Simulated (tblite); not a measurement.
Run record: nudged-elastic-band run, `C#C/C=C(/C=C)C(F)(F)F`.

Computed with GFN2-xTB (tblite), gas phase: nudged elastic band of 9 images (0 to 8), spring 0.2 eV/Å², climbing image at the end, force threshold 0.05 eV/Å. No saddle search or frequency run followed, so the top image need not be a first-order saddle, and its height can exceed the method's true barrier by a kcal/mol or more. The input is one job of a driver script: a line of settings, then coordinates in Å. «atoms» counts from 0 and names the dihedral (C5–C4–C7–F9 when counted from 1); «turn» is the rotation in degrees that makes the guess of the end point.

Command:
```bash
OMP_NUM_THREADS=1 python probes_run.py task.json out
```

Input:
```
{"job": {"kind": "neb", "xc": "GFN2-xTB", "basis": "xTB", "atoms": [4, 3, 6, 8], "turn": 120}, "charge": 0, "multiplicity": 1}
C      2.695452    -1.474716     1.654817
C      1.610956    -1.004967     1.431436
C      0.326190    -0.474791     1.260267
C     -0.205832     0.039886     0.133431
C     -1.563121     0.553402     0.117714
C     -2.199284     1.083628    -0.923459
C      0.564462     0.112956    -1.158806
F      1.810499    -0.369364    -1.099563
F      0.684741     1.380618    -1.603073
F     -0.044723    -0.571526    -2.148319
H      3.650066    -1.878285     1.815661
H     -0.292660    -0.491677     2.150038
H     -2.072796     0.477106     1.069519
H     -3.211647     1.434894    -0.823564
H     -1.756717     1.190826    -1.898013
```

Q: Estimate the output.

A: 
```
image   E - E0 / eV
  0      -0.0000
  1       0.0187
  2       0.0452
  3       0.0571
  4       0.0581
  5       0.0562
  6       0.0447
  7       0.0187
  8       0.0001
```

Q: Read off the barriers.

A: The highest image is 4: 0.058 eV (1.34 kcal/mol) above the start and 0.058 eV (1.34 kcal/mol) above the end. The band met its force threshold.

Q: Which dihedral does each image have?

A: 0: 59°, 1: 73°, 2: 87°, 3: 103°, 4: 120°, 5: 136°, 6: 152°, 7: 166°, 8: 180°.

Q: Give the geometry of the highest image and of the end point.

A: 
Image 4:
```
atom  x, y, z in Å
C1      2.740   -1.252    1.641
C2      1.638   -0.840    1.391
C3      0.325   -0.382    1.226
C4     -0.241    0.059    0.080
C5     -1.621    0.505    0.083
C6     -2.356    0.958   -0.929
C7      0.635    0.058   -1.150
F8      1.098   -1.177   -1.426
F9      1.721    0.839   -0.982
F10     0.065    0.484   -2.283
H11     3.712   -1.601    1.829
H12    -0.272   -0.393    2.130
H13    -2.075    0.441    1.065
H14    -3.377    1.256   -0.763
H15    -1.996    1.053   -1.936
```

Image 8:
```
atom  x, y, z in Å
C1      2.829   -1.056    1.747
C2      1.703   -0.711    1.500
C3      0.374   -0.321    1.297
C4     -0.208    0.033    0.133
C5     -1.607    0.416    0.086
C6     -2.295    0.783   -0.992
C7      0.547    0.054   -1.171
F8     -0.002   -0.774   -2.083
F9      1.832   -0.305   -1.083
F10     0.548    1.280   -1.734
H11     3.819   -1.353    1.927
H12    -0.239   -0.310    2.191
H13    -2.102    0.388    1.048
H14    -3.334    1.048   -0.911
H15    -1.870    0.835   -1.978
```

On one thread of an Arm Neoverse V1, on a shared host, this took 4.5 s wall and 0.18 GiB of memory at its peak.
